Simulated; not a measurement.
**Ligand exchange: C2H5ClSn + C2H4 → C2H6Sn + C2H3Cl**

Species: C2H5ClSn `C=[CH][SnH2][Cl]`, singlet; C2H4 (ethylene) `C=C`, singlet; C2H6Sn `C=[CH][SnH3]`, singlet; C2H3Cl `C=CCl`, singlet. The partners trade Cl for H: Sn–Cl and C–H bonds give way to Sn–H and C–Cl.

Shapes, held fixed at every level: PBE0-D4/def2-TZVP. Flexible molecules stand in one conformer, not always the lowest. Programs: an electronic-structure code. The zero-point and thermal change to 298 K, harmonic and unscaled (PBE0-D4/def2-TZVP), is -9.9 kJ/mol.

```csv
level,kind,ΔH(298 K) (kJ/mol),less CCSD(T)/def2-TZVPP,core time (sum over the molecules)
HF/def2-SVP,Hartree–Fock,+162.9,+24.7,–
HF/def2-TZVPP,Hartree–Fock,+160.3,+22.1,–
r2SCAN-D4/def2-TZVPP,meta-GGA,+138.3,+0.1,22 s
r2SCAN0-D4/def2-TZVPP,global hybrid,+141.7,+3.5,23 s
wB97X-V/def2-TZVPP,range-separated hybrid,+139.8,+1.6,37 s
CCSD(T)/def2-SVP,coupled cluster or CI,+138.4,+0.2,20 s
CCSD(T)/def2-TZVPP,coupled cluster or CI,+138.2,0.0,5.5 min
```

The highest level, CCSD(T)/def2-TZVPP, gives ΔH(298 K) = +138.2 kJ/mol; the levels span +138.2 to +162.9. The column of differences is taken from that level and isn't an error. No measured value is set beside it here. For atoms past krypton def2 sets carry core potentials with scalar relativity. Outer-core shells of Sn are correlated, in sets that cover them unevenly. Core time is wall time times threads, on shared x86 and Arm servers, and rough.

Timing: 24 timed runs behind this (inputs of 6 to 9 atoms) needed 0.35 to 77 s of wall time each (median 2.5 s), on 2 to 4 threads of AMD EPYC 7R13 or Intel Xeon Platinum 8488C (where recorded). Some hosts were shared with other jobs. The program was a development build.
